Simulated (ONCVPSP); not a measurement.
**Pm (Z = 61): ONCV pseudisation with PBE, scalar-relativistic reference atom.**

- Element: Pm
- Generator: ONCVPSP 4.0.1
- Type: optimised norm-conserving Vanderbilt (ONCV)
- Functional: PBE
- Relativity: scalar-relativistic
- Frozen core: [Xe]
- Valence charge: 7
- Reference configuration: 4f5 6s1.5 (charge +0.5)
- Partial waves: 6s: rc 3.60 bohr, ncon 3, nbas 8, qcut 1.4 1/bohr, 2 projectors, debl 1.4 Ha; p scattering state at 0.27 Ha: rc 3.65 bohr, ncon 3, nbas 7, qcut 1.9 1/bohr, 2 projectors, debl 1.3 Ha; d scattering state at 0.03 Ha: rc 3.10 bohr, ncon 5, nbas 8, qcut 3.3 1/bohr, 3 projectors, debl 3.2 Ha; 4f: rc 0.80 bohr, ncon 3, nbas 6, qcut 15.2 1/bohr, 2 projectors, debl 2.5 Ha
- Local potential: polynomial inside 0.70 bohr (lpopt 1, dvloc0 6 Ha)
- Core correction: Teter function, fcfact 4.25, rcfact 1.3

In the p channel the program set the typed energies aside and used 0.050, 1.350 Ha. In the d channel the program set the typed energies aside and used -0.162, 3.038, 6.238 Ha.

All-electron outer shells of the reference configuration (PBE, scalar-relativistic, ld1.x):

```json
{"shell": "6s", "level (eV)": "-5.85", "outermost node (bohr)": "1.73", "outermost maximum (bohr)": "3.63"}
{"shell": "4f", "level (eV)": "-5.01", "outermost node (bohr)": "–", "outermost maximum (bohr)": "0.64"}
```

(1) Does the potential have ghost states?

Answers

(1) Ghosts flagged at negative energy: s at -441.4 eV, s at -57.8 eV, p at -296.8 eV (a further GHOST(-) flag falls on a real empty level of the atom); GHOST(+) flagged for p at 11.0 eV, d at 297.4 eV. A true bound ghost makes a file unfit for plane-wave use.

Tests left out (the all-electron energies of this program are off by 10 to 40 meV for near-neutral 4f atoms).

Run time: the ONCVPSP run behind this needed 6.5 s on one thread (processor not recorded).
